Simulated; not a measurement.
Harmonic frequencies (cm⁻¹) at PBE0-D4/def2-TZVP from the program: 21, 33, 61, 69, 97, 163, 173, 273, 377, 517, 536, 610, 732, 734, 754, 954, 958, 985, 1122, 1947, 1953, 2220, 2220, 2223.

Each molecule was computed in one conformer, which needn't be the lowest.

Which molecule is it?
A. `C1[O][AlH][SiH2]1`
B. `[SiH3][O][Al]([Cl])[GaH2]`
C. `Cl[SiH]1N[SiH2]1`
D. `NCN`

B.

Wall times of runs on species here: PBE0-D4/def2-TZVP vibrational analysis (4 runs), 65 s to 2.4 min each. They ran on 2 to 4 threads of various Arm Neoverse and Intel Xeon processors. Shared hosts; development build.
